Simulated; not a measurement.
Task: Calculated with a radial shooting solver on a logarithmic mesh with Libxc functionals: Dirac Kohn-Sham, PBE, spin-unpolarised, spherical densities, finite nucleus; open shells fill j = l - 1/2 first; Fermi nuclear charge, rms radius of each element as measured or else 0.836 A^(1/3) + 0.57 fm. Each species is in its NIST ground configuration. Rank Hg, Re, Pt, At, Rn, Tl, Os, Ir, W, Pb, Au, Po, Hf, Ta, Bi by mean radius of the outermost orbital (bohr), largest first.

Result: Hf 3.47, Tl 3.47, Ta 3.32, Bi 3.26, W 3.20, Re 3.09, Pb 3.09, Os 2.99, Po 2.98, Pt 2.94, Ir 2.91, Au 2.87, At 2.77, Hg 2.70, Rn 2.60.

Cost: 30 timed runs behind this took 0.13 to 0.15 s of wall time each (median 0.14 s), on one thread (processor not recorded).
